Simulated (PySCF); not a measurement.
Isomers of C6H16P2, mass 150.073 u with the commonest isotopes. Theory: PBE0/pcSseg-1 in PySCF (dipole) on a GFN2-xTB geometry, gas phase. One conformer each, none proved a minimum here; rigid rotors.

Question: Order these by rotational constant A, largest first.
A. `[CH2:1]=[P@:2]([CH3:3])([PH2:4])[C:5]([CH3:6])([CH3:7])[CH3:8]` with C1–P2–P4–H -38° and 54°
B. `[CH3:1][CH2:2][CH2:3][P:4]([CH3:5])[CH2:6][CH2:7][PH2:8]` with C1–C2–C3–P4 -175°, C2–C3–P4–C5 -78°, C3–P4–C6–C7 -84°, P4–C6–C7–P8 -34°, C6–C7–P8–H 94° and -174°
C. `[CH2:1]=[P@@:2]([PH2:3])([CH2:4][CH3:5])[CH:6]([CH3:7])[CH3:8]` with C1–P2–P3–H -36° and 55°, C1–P2–C4–C5 53°, C1–P2–C6–C7 93°
D. `[CH3:1][CH:2]([CH3:3])[CH2:4][P:5]([CH3:6])[CH2:7][PH2:8]` with C1–C2–C4–P5 175°, C2–C4–P5–C6 -81°, C4–P5–C7–P8 -88°, P5–C7–P8–H -48° and 44°
E. `[CH3:1][CH:2]([CH3:3])[PH:4][CH2:5][P:6]([CH3:7])[CH3:8]` with C1–C2–P4–C5 163°, C2–P4–C5–P6 -149°, P4–C5–P6–C7 -71°
F. `[CH3:1][CH:2]([CH3:3])[P:4]([CH3:5])[P:6]([CH3:7])[CH3:8]` with C1–C2–P4–C5 158°, C2–P4–P6–C7 159°

Answer: E (3039 MHz), F (2059 MHz), D (1924 MHz), B (1840 MHz), A (1653 MHz), C (1419 MHz).

Question: Order these by radius of gyration √(Σ m r²/M), largest first.
A. `[CH2:1]=[P@@:2]([PH2:3])([CH2:4][CH3:5])[CH:6]([CH3:7])[CH3:8]` with C1–P2–P3–H -36° and 55°, C1–P2–C4–C5 53°, C1–P2–C6–C7 93°
B. `[CH3:1][CH2:2][CH2:3][P:4]([CH3:5])[CH2:6][CH2:7][PH2:8]` with C1–C2–C3–P4 -175°, C2–C3–P4–C5 -78°, C3–P4–C6–C7 -84°, P4–C6–C7–P8 -34°, C6–C7–P8–H 94° and -174°
C. `[CH3:1][CH:2]([CH3:3])[PH:4][CH2:5][P:6]([CH3:7])[CH3:8]` with C1–C2–P4–C5 163°, C2–P4–C5–P6 -149°, P4–C5–P6–C7 -71°
D. `[CH2:1]=[P@:2]([CH3:3])([PH2:4])[C:5]([CH3:6])([CH3:7])[CH3:8]` with C1–P2–P4–H -38° and 54°
E. `[CH3:1][CH:2]([CH3:3])[P:4]([CH3:5])[CH2:6][CH2:7][PH2:8]` with C1–C2–P4–C5 -90°, C2–P4–C6–C7 -74°, P4–C6–C7–P8 -20°, C6–C7–P8–H -72° and -165°
F. `[CH3:1][CH:2]([CH3:3])[CH2:4][P:5]([CH3:6])[CH2:7][PH2:8]` with C1–C2–C4–P5 175°, C2–C4–P5–C6 -81°, C4–P5–C7–P8 -88°, P5–C7–P8–H -48° and 44°
G. `[CH3:1][CH:2]([CH3:3])[P:4]([CH3:5])[P:6]([CH3:7])[CH3:8]` with C1–C2–P4–C5 158°, C2–P4–P6–C7 159°

Answer: C (2.513 Å), F (2.441 Å), B (2.383 Å), G (2.162 Å), E (2.131 Å), A (2.108 Å), D (2.016 Å).

Question: Order these by rotational constant C, smallest first.
A. `[CH3:1][CH:2]([CH3:3])[CH2:4][P:5]([CH3:6])[CH2:7][PH2:8]` with C1–C2–C4–P5 175°, C2–C4–P5–C6 -81°, C4–P5–C7–P8 -88°, P5–C7–P8–H -48° and 44°
B. `[CH3:1][CH:2]([CH3:3])[P:4]([CH3:5])[P:6]([CH3:7])[CH3:8]` with C1–C2–P4–C5 158°, C2–P4–P6–C7 159°
C. `[CH2:1]=[P@@:2]([PH2:3])([CH2:4][CH3:5])[CH:6]([CH3:7])[CH3:8]` with C1–P2–P3–H -36° and 55°, C1–P2–C4–C5 53°, C1–P2–C6–C7 93°
D. `[CH3:1][CH2:2][CH2:3][P:4]([CH3:5])[CH2:6][CH2:7][PH2:8]` with C1–C2–C3–P4 -175°, C2–C3–P4–C5 -78°, C3–P4–C6–C7 -84°, P4–C6–C7–P8 -34°, C6–C7–P8–H 94° and -174°
E. `[CH3:1][CH:2]([CH3:3])[PH:4][CH2:5][P:6]([CH3:7])[CH3:8]` with C1–C2–P4–C5 163°, C2–P4–C5–P6 -149°, P4–C5–P6–C7 -71°
F. `[CH2:1]=[P@:2]([CH3:3])([PH2:4])[C:5]([CH3:6])([CH3:7])[CH3:8]` with C1–P2–P4–H -38° and 54°

Answer: E (568.8 MHz), A (615.2 MHz), D (646.1 MHz), B (767.7 MHz), C (875.1 MHz), F (1035 MHz).

```csv
SMILES,point group,Ia (u·Å²),Ib (u·Å²),Ic (u·Å²),κ,μa (D),μb (D),μc (D)
CCCP(C)CCP,C1,274.61,647.77,782.16,-0.78,1.27,0.48,1.85
C=[P@](C)(P)C(C)(C)C,C1,305.77,425.54,488.24,-0.51,2.01,0.94,1.32
C=[P@@](P)(CC)C(C)C,C1,356.17,400.63,577.50,0.42,0.22,0.19,1.39
CC(C)PCP(C)C,C1,166.33,840.36,888.55,-0.97,0.05,1.55,0.31
CC(C)CP(C)CP,C1,262.66,704.08,821.44,-0.84,1.33,0.95,0.75
CC(C)P(C)CCP,C1,274.72,506.66,582.18,-0.73,0.56,1.12,1.31
CC(C)CPP(C)C,C1,169.30,835.66,883.85,-0.97,0.09,0.24,0.21
CC(C)P(C)P(C)C,C1,245.50,498.80,658.26,-0.62,0.05,0.37,0.11
```

Run times: 8 timed runs behind this (PBE0/pcSseg-1 NMR shielding; inputs of 24 atoms) needed 32 s to 3.2 min of wall time each (median 88 s), on one thread of Arm Neoverse V2 (where recorded). Some hosts were shared, so the times are rough.
